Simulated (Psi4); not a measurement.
CH$_{3}$OS, charge -1, singlet, at a GFN2-xTB geometry (a state made from the parent by changing its charge) (a gas-phase anion, which may not be bound at this level); WB97X/STO-3G (Psi4 1.11).

Psi4 was given this input:
```
memory 2 GB

molecule mol {
-1 1
C    -1.428612    0.330961    0.086486
S     0.217710   -0.492669   -0.169667
O     1.290266    0.557391    0.224898
H    -1.540656    0.620627    1.130924
H    -2.188464   -0.397162   -0.187455
H    -1.504687    1.214335   -0.546896
}

set {
  basis sto-3g
  reference rks
}

energy('wb97x')
print_variables()
```

Output, abridged:

```
   => Loading Basis Set <=

    Name: STO-3G
    Role: ORBITAL
    Keyword: BASIS

         ---------------------------------------------------------
                                   SCF
               by Justin Turney, Rob Parrish, Andy Simmonett
                          and Daniel G. A. Smith
                              RKS Reference
         ---------------------------------------------------------

  ==> Geometry <==

    Molecular point group: c1
    Full point group: C1

    Geometry (in Angstrom), charge = -1, multiplicity = 1:

       Center              X                  Y                   Z               Mass
    ------------   -----------------  -----------------  -----------------  -----------------
         C           -1.510850299898     0.353434943314     0.092675395820    12.000000000000
         S            0.135471700102    -0.470195056686    -0.163477604180    31.972071174400
         O            1.208027700102     0.579864943314     0.231087395820    15.994914619570
         H           -1.622894299898     0.643100943314     1.137113395820     1.007825032230
         H           -2.270702299898    -0.374688056686    -0.181265604180     1.007825032230
         H           -1.586925299898     1.236808943314    -0.540706604180     1.007825032230

  Running in c1 symmetry.

  Rotational constants: A =      0.86723  B =      0.26608  C =      0.21178 [cm^-1]
  Rotational constants: A =  25999.01101  B =   7976.78940  C =   6348.90857 [MHz]
  Nuclear repulsion =  104.341570324746598

  Charge       = -1
  Multiplicity = 1
  Electrons    = 34
  Nalpha       = 17
  Nbeta        = 17

  ==> Algorithm <==

  SCF Algorithm Type is DF.
  DIIS enabled.
  MOM disabled.
  Fractional occupation disabled.
  Guess Type is SAD.
  Energy threshold   = 1.00e-06
  Density threshold  = 1.00e-06
  Integral threshold = 1.00e-12

  ==> Primary Basis <==

  Basis Set: STO-3G
    Blend: STO-3G
    Number of shells: 14
    Number of basis functions: 22
    Number of Cartesian functions: 22
    Spherical Harmonics?: true
    Max angular momentum: 1

  ==> DFT Potential <==

   => LibXC <=

    Version 7.1.2
    S. Lehtola, C. Steigemann, M. J. T. Oliveira, and M. A. L. Marques,  SoftwareX 7, 1–5 (2018) (10.1016/j.softx.2017.11.002)

   => Composite Functional: WB97X <=

    wB97X Hyb-GGA Exchange-Correlation Functional

    J.-D. Chai and M. Head-Gordon,  J. Chem. Phys. 128, 084106 (2008) (10.1063/1.2834918)

    Deriv               =              1
    GGA                 =           TRUE
    Meta                =          FALSE

    Exchange Hybrid     =           TRUE
    MP2 Hybrid          =          FALSE

   => Exchange-Correlation Functionals <=

    1.0000   wB97X range-separated functional

   => Exact (HF) Exchange <=

    0.8423            HF,LR [omega = 0.3000]
    0.1577               HF

   => LibXC Density Thresholds  <==

    XC_HYB_GGA_XC_WB97X:  1.00E-14

   => Molecular Quadrature <=

    Radial Scheme          =       TREUTLER
    Pruning Scheme         =           NONE
    Nuclear Scheme         =       TREUTLER

    Blocking Scheme        =         OCTREE
    BS radius alpha        =              1
    Pruning alpha          =              1
    Radial Points          =             75
    Spherical Points       =            302
    Total Points           =         127566
    Total Blocks           =           1012
    Max Points             =            256
    Max Functions          =             21
    Weights Tolerance      =       1.00E-15

   => Loading Basis Set <=

    Name: (STO-3G AUX)
    Role: JKFIT
    Keyword: DF_BASIS_SCF

  ==> Integral Setup <==

  SCF_SUBTYPE=INCORE selected. In-core MEM_DF algorithm will be used.
  Using in-core AOs.

  ==> MemDFJK: Density-Fitted J/K Matrices <==

    J tasked:                   Yes
    K tasked:                   Yes
    wK tasked:                  Yes
    Omega:                3.000E-01
    Algorithm:                 Core
    Schwarz Cutoff:           1E-12
    Mask sparsity (%):       1.2397
    Fitting Condition:        1E-10

   => Auxiliary Basis Set <=

  Basis Set: (STO-3G AUX)
    Blend: DEF2-UNIVERSAL-JKFIT
    Number of shells: 106
    Number of basis functions: 334
    Number of Cartesian functions: 397
    Spherical Harmonics?: true
    Max angular momentum: 4

  Minimum eigenvalue in the overlap matrix is 2.3666583895E-01.
  Reciprocal condition number of the overlap matrix is 1.0685203356E-01.
    Using symmetric orthogonalization.

  ==> Pre-Iterations <==

  SCF Guess: Superposition of Atomic Densities via on-the-fly atomic UHF (no occupation information).

   -------------------------
    Irrep   Nso     Nmo
   -------------------------
     A         22      22
   -------------------------
    Total      22      22
   -------------------------

  ==> Iterations <==

                           Total Energy        Delta E     RMS |[F,P]|

   @DF-RKS iter SAD:  -505.63248486385777   -5.05632e+02   0.00000e+00
   @DF-RKS iter   1:  -506.95684089045420   -1.32436e+00   1.58994e-02 DIIS/ADIIS
   @DF-RKS iter   2:  -506.91982112204084    3.70198e-02   2.36505e-02 DIIS/ADIIS
   @DF-RKS iter   3:  -507.10213786106021   -1.82317e-01   1.01247e-03 DIIS/ADIIS
   @DF-RKS iter   4:  -507.10279250265683   -6.54642e-04   2.71962e-04 DIIS/ADIIS
   @DF-RKS iter   5:  -507.10283683109361   -4.43284e-05   1.19403e-04 DIIS/ADIIS
   @DF-RKS iter   6:  -507.10284517463697   -8.34354e-06   3.93034e-05 DIIS
   @DF-RKS iter   7:  -507.10284638787164   -1.21323e-06   6.21299e-06 DIIS
   @DF-RKS iter   8:  -507.10284642107297   -3.32013e-08   5.47347e-07 DIIS
  Energy and wave function converged.

  ==> Post-Iterations <==

   Electrons on quadrature grid:
      Ntotal   =   33.9999695326 ; deviation = -3.047e-05

    Orbital Energies [Eh]
    ---------------------

    Doubly Occupied:

       1A    -87.312533     2A    -18.279931     3A     -9.783812
       4A     -7.331753     5A     -5.285907     6A     -5.277561
       7A     -5.263349     8A     -0.624918     9A     -0.536868
      10A     -0.310388    11A     -0.242221    12A     -0.240514
      13A     -0.086309    14A      0.029258    15A      0.039530
      16A      0.204300    17A      0.263721

    Virtual:

      18A      0.663185    19A      0.790876    20A      0.821285
      21A      0.823616    22A      0.865530

    Final Occupation by Irrep:
              A
    DOCC [    17 ]
    NA   [    17 ]
    NB   [    17 ]

  @DF-RKS Final Energy:  -507.10284642107297

   => Energetics <=

    Nuclear Repulsion Energy =            104.3415703247465984
    One-Electron Energy =                -922.1112544554524675
    Two-Electron Energy =                 341.3598267577882552
    DFT Exchange-Correlation Energy =     -30.6929890481553755
    Empirical Dispersion Energy =           0.0000000000000000
    VV10 Nonlocal Energy =                  0.0000000000000000
    Total Energy =                       -507.1028464210729680

Computation Completed

Properties will be evaluated at   0.000000,   0.000000,   0.000000 [a0]

Properties computed using the SCF density matrix

 Multipole Moments:

 ------------------------------------------------------------------------------------
     Multipole            Electronic (a.u.)      Nuclear  (a.u.)        Total (a.u.)
 ------------------------------------------------------------------------------------

 L = 1.  Multiply by 2.5417464519 to convert [e a0] to [Debye]
 Dipole X            :          4.3403125           -5.1284425           -0.7881300
 Dipole Y            :         -1.8453244            1.4014778           -0.4438466
 Dipole Z            :         -0.5599331            0.3859786           -0.1739545
 Magnitude           :                                                    0.9210911

 ------------------------------------------------------------------------------------

  Variable Map:
  ----------------------------------------------------------------------------
  "CURRENT ENERGY"              =>    -507.102846421073
  "CURRENT REFERENCE ENERGY"    =>    -507.102846421073
  "DD SOLVATION ENERGY"         =>       0.000000000000
  "DFT FUNCTIONAL TOTAL ENERGY" =>    -507.102846421073
  "DFT TOTAL ENERGY"            =>    -507.102846421073
  "DFT VV10 ENERGY"             =>       0.000000000000
  "DFT XC ENERGY"               =>     -30.692989048155
  "GRID ELECTRONS ALPHA"        =>      16.999984766310
  "GRID ELECTRONS BETA"         =>      16.999984766310
  "GRID ELECTRONS TOTAL"        =>      33.999969532620
  "NUCLEAR REPULSION ENERGY"    =>     104.341570324747
  "ONE-ELECTRON ENERGY"         =>    -922.111254455452
  "PCM POLARIZATION ENERGY"     =>       0.000000000000
  "PE ENERGY"                   =>       0.000000000000
  "SCF ITERATION ENERGY"        =>    -507.102846421073
  "SCF ITERATIONS"              =>       8.000000000000
  "SCF TOTAL ENERGY"            =>    -507.102846421073
  "TWO-ELECTRON ENERGY"         =>     341.359826757788
  "XC GRID RADIAL POINTS"       =>      75.000000000000
  "XC GRID SPHERICAL POINTS"    =>     302.000000000000
  "XC GRID TOTAL POINTS"        =>  127566.000000000000

  Array Variable Map:
  ----------------------------------------------------------------------------
  "CURRENT DIPOLE"              =>      -0.788129950550 ... -0.173954530552 1 by 3
  "SCF DIPOLE"                  =>      -0.788129950550 ... -0.173954530552 1 by 3
  "SCF TOTAL ENERGIES"          =>    -505.632484863858 ... -507.102846421073 1 by 9
```
